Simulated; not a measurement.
Results of a calculation; reference values are marked as such.
Sn, configuration [Kr] 4d10 5s2 5p2. Level of theory: Dirac Kohn-Sham, PBE, spin-unpolarised, spherical densities, finite nucleus; open shells fill j = l - 1/2 first; Fermi nuclear charge, rms radius 4.6519 fm (a radial shooting solver on a logarithmic mesh with Libxc functionals).

Unscreened Slater integrals over Kohn-Sham orbitals (cm^-1). Large and small components are both included. Empty in this configuration: 5p3/2.

\begin{tabular}{lr}
integral & value \\ \hline
F0(5p1/2,5p1/2) & 62869 \\
F0(5p1/2,5s1/2) & 70618 \\
G1(5p1/2,5s1/2) & 44610 \\
F0(5p1/2,4d5/2) & 81099 \\
G3(5p1/2,4d5/2) & 5978.4 \\
F0(5p1/2,4d3/2) & 81193 \\
G1(5p1/2,4d3/2) & 6839.9 \\
F0(5p1/2,5p3/2) & 61288 \\
G2(5p1/2,5p3/2) & 31589 \\
F0(5s1/2,5s1/2) & 82404 \\
F0(5s1/2,4d5/2) & 102050 \\
G2(5s1/2,4d5/2) & 13742 \\
F0(5s1/2,4d3/2) & 102240 \\
G2(5s1/2,4d3/2) & 13245 \\
F0(5s1/2,5p3/2) & 68343 \\
G1(5s1/2,5p3/2) & 41399 \\
F0(4d5/2,4d5/2) & 180020 \\
F2(4d5/2,4d5/2) & 89904 \\
F4(4d5/2,4d5/2) & 59039 \\
F0(4d5/2,4d3/2) & 181210 \\
F2(4d5/2,4d3/2) & 90503 \\
G2(4d5/2,4d3/2) & 90437 \\
G4(4d5/2,4d3/2) & 59406 \\
F0(4d5/2,5p3/2) & 77529 \\
F2(4d5/2,5p3/2) & 17860 \\
G1(4d5/2,5p3/2) & 5972.6 \\
G3(4d5/2,5p3/2) & 5102.6 \\
F0(4d3/2,4d3/2) & 182420 \\
F2(4d3/2,4d3/2) & 91136 \\
F0(4d3/2,5p3/2) & 77612 \\
F2(4d3/2,5p3/2) & 17590 \\
G1(4d3/2,5p3/2) & 5703.4 \\
G3(4d3/2,5p3/2) & 4923.0 \\
F0(5p3/2,5p3/2) & 59831 \\
F2(5p3/2,5p3/2) & 30923 \\
\end{tabular}

Cost: the calculation behind this needed 0.14 s of wall time on one thread (processor not recorded).
